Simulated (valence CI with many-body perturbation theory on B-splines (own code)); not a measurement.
Mt26+: electric-dipole lines

Calculated by valence CI with perturbative core correlation (CI+MBPT): five valence electrons over a frozen Dirac-Fock core [Xe] 4f14 5d10, radial functions for each j: 7 s, 7 p, 7 d, 7 f, 4 g, 2 h, with the one-electron correlation potential Σ1, the two-electron term Σ2, the three-electron term Σ3, Breit, model QED; selected CI, second order for the rest, scaled by the run's own slope (own B-spline code, finite nucleus).

The last digits are not significant, and no measured levels were compared; by estimate large intervals hold to a few tenths of a per cent, small ones and those within an open d or f shell to about a per cent. Among the levels kept, up to 970 cm⁻¹ of a level comes from second order outside the variational space, and about a tenth of that is noise between levels of different J, which matters for small intervals. The start configuration was taken from a lighter ion of the sequence.

Lines 1 to 50 of 584 in falling wavelength, among levels below 200500 cm⁻¹, chosen from the strongest by gf and those to the six lowest levels. Wavelengths and rates use the calculated energies. Electric multipoles are in the length gauge, E1 and E2 with the static RPA response of the core. Weak lines are less certain than strong ones. Lines between different terms over intervals too small for the method are left out, as are lines whose strength nearly cancels. Where a level lies close to another of its J and parity, the split of strength between their lines is uncertain. The highest levels of a list are the least certain.

Levels are named by their leading jj configuration (3d3/2^4 stands for four electrons in 3d with j = 3/2), which in mixed levels can hold well under half, so a name can repeat and another be missing. Letters in brackets count levels of one name in rising energy.

```
λ vac (nm)                            Upper                            Lower   A (s⁻¹)  log gf  Branch %
      2324               (5f5/2^4 6s) J=5/2             (5f5/2^3 6s^2) J=5/2  3.76e+00   -5.74       0.2
      1545    (5f5/2^3 5f7/2 6s) J=11/2 [c]  (5f5/2^2 5f7/2 6s^2) J=11/2 [b]  5.90e+01   -4.60       0.7
      1130  (5f5/2 5f7/2^2 6s^2) J=11/2 [a]  (5f5/2^2 5f7/2^2 6s) J=13/2 [a]  9.89e+01   -4.64       0.7
     865.5    (5f5/2^3 5f7/2 6s) J=15/2 [b]      (5f5/2^2 5f7/2 6s^2) J=15/2  1.52e+02   -4.56      54.4
     807.2     (5f5/2^3 5f7/2 6s) J=9/2 [c]  (5f5/2^2 5f7/2 6s^2) J=11/2 [b]  2.42e+02   -4.63       3.7
     792.9       (5f5/2^4 5f7/2) J=11/2 [b]     (5f5/2^3 5f7/2 6s) J=9/2 [f]  2.26e+02   -4.59       0.2
     725.8     (5f5/2^3 5f7/2^2) J=15/2 [c]  (5f5/2^2 5f7/2^2 6s) J=15/2 [f]  3.05e+02   -4.41       0.3
     720.7               (5f5/2^4 6s) J=3/2             (5f5/2^3 6s^2) J=3/2  4.70e+02   -4.83     100.0
     690.6     (5f5/2^3 5f7/2^2) J=13/2 [c]  (5f5/2^2 5f7/2^2 6s) J=15/2 [e]  4.64e+02   -4.33       1.1
     623.2        (5f5/2^4 5f7/2) J=3/2 [b]   (5f5/2^2 5f7/2^2 6s) J=3/2 [c]  9.01e+02   -4.68       0.4
     574.1         (5f5/2^3 5f7/2^2) J=19/2  (5f5/2^2 5f7/2^2 6s) J=19/2 [b]  5.00e+02   -4.31      10.2
     560.9     (5f5/2^3 5f7/2^2) J=13/2 [c]  (5f5/2^2 5f7/2^2 6s) J=11/2 [i]  4.52e+02   -4.53       1.1
     548.5               (5f5/2^4 6s) J=5/2             (5f5/2^3 6s^2) J=3/2  1.75e+03   -4.33      99.6
     545.8   (5f5/2 5f7/2^2 6s^2) J=7/2 [b]   (5f5/2^2 5f7/2^2 6s) J=9/2 [c]  9.26e+02   -4.48       2.4
     525.6     (5f5/2^3 5f7/2 6s) J=7/2 [d]   (5f5/2^2 5f7/2 6s^2) J=9/2 [b]  2.89e+03   -4.02       4.2
     520.4   (5f5/2 5f7/2^2 6s^2) J=9/2 [b]     (5f5/2^3 5f7/2 6s) J=7/2 [d]  6.32e+02   -4.59       6.7
     517.8     (5f5/2^3 5f7/2^2) J=11/2 [c]   (5f5/2^2 5f7/2^2 6s) J=9/2 [h]  9.45e+02   -4.34       0.2
     515.0         (5f5/2^3 5f7/2^2) J=21/2  (5f5/2^2 5f7/2^2 6s) J=19/2 [b]  9.89e+02   -4.06      20.7
     499.6  (5f5/2^2 5f7/2^2 6s) J=11/2 [j]   (5f5/2 5f7/2^2 6s^2) J=9/2 [c]  4.72e+02   -4.67       0.1
     495.5  (5f5/2^2 5f7/2^2 6s) J=15/2 [c]           (5f5/2^4 5f7/2) J=15/2  3.66e+02   -4.67       3.7
     495.2  (5f5/2^2 5f7/2^2 6s) J=13/2 [d]           (5f5/2^4 5f7/2) J=13/2  5.17e+02   -4.57       0.9
     491.8            (5f7/2^3 6s^2) J=15/2  (5f5/2^2 5f7/2^2 6s) J=17/2 [c]  4.68e+02   -4.57       2.8
     476.9  (5f5/2^2 5f7/2^2 6s) J=19/2 [b]      (5f5/2 5f7/2^2 6s^2) J=17/2  3.05e+02   -4.68      61.9
     469.4     (5f5/2^3 5f7/2 6s) J=9/2 [e]   (5f5/2^2 5f7/2 6s^2) J=9/2 [b]  1.64e+03   -4.27       9.7
     450.4  (5f5/2^2 5f7/2^2 6s) J=13/2 [c]  (5f5/2 5f7/2^2 6s^2) J=11/2 [a]  7.02e+02   -4.52       2.4
     441.4     (5f5/2^3 5f7/2^2) J=17/2 [a]  (5f5/2^2 5f7/2^2 6s) J=17/2 [c]  9.14e+02   -4.32       3.0
     438.8     (5f5/2^3 5f7/2 6s) J=7/2 [c]   (5f5/2^2 5f7/2 6s^2) J=5/2 [a]  1.44e+03   -4.48      29.1
     434.8   (5f5/2^2 5f7/2^2 6s) J=5/2 [k]   (5f5/2 5f7/2^2 6s^2) J=7/2 [c]  2.44e+03   -4.38       0.4
     433.1     (5f5/2^3 5f7/2 6s) J=9/2 [c]   (5f5/2^2 5f7/2 6s^2) J=7/2 [b]  2.20e+03   -4.21      33.5
     429.8  (5f5/2^2 5f7/2^2 6s) J=13/2 [d]       (5f5/2^4 5f7/2) J=11/2 [a]  1.02e+03   -4.40       1.7
     413.5    (5f5/2 5f7/2^3 6s) J=15/2 [b]     (5f5/2^3 5f7/2^2) J=15/2 [a]  5.69e+02   -4.63       1.2
     410.4     (5f5/2^3 5f7/2^2) J=13/2 [b]  (5f5/2^2 5f7/2^2 6s) J=13/2 [f]  6.25e+02   -4.66       0.5
     410.0     (5f5/2^3 5f7/2 6s) J=5/2 [c]                  (5f5/2^5) J=5/2  2.39e+03   -4.44       5.0
     409.8     (5f5/2^3 5f7/2^2) J=15/2 [c]  (5f5/2^2 5f7/2^2 6s) J=17/2 [d]  1.72e+03   -4.16       1.9
     388.6  (5f5/2^2 5f7/2^2 6s) J=11/2 [b]   (5f5/2^2 5f7/2 6s^2) J=9/2 [b]  8.11e+02   -4.66       4.8
     384.7     (5f5/2^3 5f7/2^2) J=17/2 [a]  (5f5/2^2 5f7/2^2 6s) J=15/2 [c]  9.92e+02   -4.40       3.2
     379.3               (5f5/2^4 6s) J=9/2             (5f5/2^3 6s^2) J=9/2  2.83e+02   -5.21      76.7
     373.9  (5f5/2^2 5f7/2^2 6s) J=11/2 [f]   (5f5/2 5f7/2^2 6s^2) J=9/2 [b]  1.06e+03   -4.58       1.1
     372.6         (5f5/2^3 5f7/2^2) J=19/2      (5f5/2^2 5f7/2^2 6s) J=21/2  1.86e+03   -4.11      38.0
     370.4  (5f5/2^2 5f7/2^2 6s) J=17/2 [d]      (5f5/2 5f7/2^2 6s^2) J=17/2  4.34e+03   -3.79       4.4
     367.8   (5f5/2^2 5f7/2^2 6s) J=5/2 [h]   (5f5/2 5f7/2^2 6s^2) J=3/2 [b]  2.21e+03   -4.57       0.6
     364.0      (5f5/2^3 5f7/2^2) J=5/2 [b]   (5f5/2^2 5f7/2^2 6s) J=3/2 [e]  2.22e+03   -4.58       0.5
     362.2     (5f5/2^3 5f7/2^2) J=11/2 [c]  (5f5/2^2 5f7/2^2 6s) J=11/2 [g]  9.27e+02   -4.66       0.2
     355.7     (5f5/2^3 5f7/2^2) J=11/2 [c]  (5f5/2^2 5f7/2^2 6s) J=13/2 [f]  1.68e+03   -4.42       0.4
     351.2        (5f5/2^4 5f7/2) J=9/2 [b]     (5f5/2^3 5f7/2 6s) J=7/2 [d]  1.51e+03   -4.55       2.4
     349.9            (5f7/2^3 6s^2) J=15/2  (5f5/2^2 5f7/2^2 6s) J=17/2 [b]  1.18e+03   -4.46       7.0
     348.5   (5f5/2^2 5f7/2^2 6s) J=7/2 [d]        (5f5/2^4 5f7/2) J=9/2 [a]  1.74e+03   -4.60       2.3
     347.1            (5f5/2^4 5f7/2) J=1/2     (5f5/2^3 5f7/2 6s) J=3/2 [b]  6.70e+03   -4.62      20.8
     346.8         (5f5/2^3 5f7/2^2) J=21/2      (5f5/2^2 5f7/2^2 6s) J=21/2  3.78e+03   -3.82      79.1
     345.6        (5f5/2^4 5f7/2) J=9/2 [a]    (5f5/2^3 5f7/2 6s) J=11/2 [c]  1.36e+03   -4.61       5.0
```

The calculation behind this took 25 min (wall time) on one thread of Intel Xeon at 2.3 GHz. The host was shared, so the time is rough.
